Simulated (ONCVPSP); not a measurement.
## LDA (Perdew-Zunger) ONCV dataset for H, scalar-relativistic all-electron reference.

* Element: hydrogen (H)
* Generator: ONCVPSP 4.0.1
* Type: optimised norm-conserving Vanderbilt (ONCV)
* Functional: LDA (Perdew-Zunger)
* Relativity: scalar-relativistic
* Frozen core: none
* Valence charge: 1
* Reference configuration: 1s1
* Partial waves: 1s: rc 1.20 bohr, ncon 4, nbas 7, qcut 4.4 1/bohr, local; p scattering state at 0.08 Ha: rc 1.20 bohr, ncon 4, nbas 8, qcut 6.1 1/bohr, 2 projectors, debl 1.8 Ha
* Local potential: the s channel
* Core correction: none

All-electron outer shells of the reference configuration (LDA (Perdew-Zunger), scalar-relativistic, ld1.x):

```json
{"shell": "1s", "level (eV)": "-6.36", "outermost node (bohr)": "–", "outermost maximum (bohr)": "1.05"}
```

Question: Estimate the cutoffs (Ha) at which the residual kinetic energy of the hardest occupied pseudo-wave falls to 1 and 0.1 mHa per electron.

Answer: 15 Ha and 71 Ha.

Question: Does the potential have ghost states?

Answer: No bound ghost flagged; no localised positive-energy state flagged.

The ONCVPSP run behind this took 0.82 s on one thread (processor not recorded).
